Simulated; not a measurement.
Someone meant to run PBE/def2-SV(P) on HI₂Si (SMILES I[SiH]I), doublet, at a GFN2-xTB geometry (core potentials on I).

The input:
Input:
```yaml
crystal:
  periodic: [false, false, false]
  atoms:
    - {symbol: I, position_ang: [-2.04076723, -0.18572570, -0.06447388]}
    - {symbol: Si, position_ang: [-0.00832598, 1.06989296, 0.59025875]}
    - {symbol: I, position_ang: [2.04346667, -0.14066788, -0.08853419]}
    - {symbol: H, position_ang: [-0.02650688, 2.32035838, -0.15419492]}
basis:
  gaussian:
    orbitals: def2-SV_P_.json
hamiltonian:
  xc: pbe
magnetization: {spin_polarized: true, initial_magnetization: 1}
total_charge: 0.5
```
The basis file holds def2-SV(P) in the JSON format of the Basis Set Exchange.

It wrote (shortened):

```
Error: invalid value for `total_charge`: a molecule in open space takes a whole number
```

Q: Diagnose this run.

A: The charge isn't a whole number. The program stops before any SCF cycle: `Error: invalid value for 'total_charge': a molecule in open space takes a whole number`. Mend: a whole number.
```diff
 magnetization: {spin_polarized: true, initial_magnetization: 1}
-total_charge: 0.5
```
The mended run converges to -885.25813 Eh.
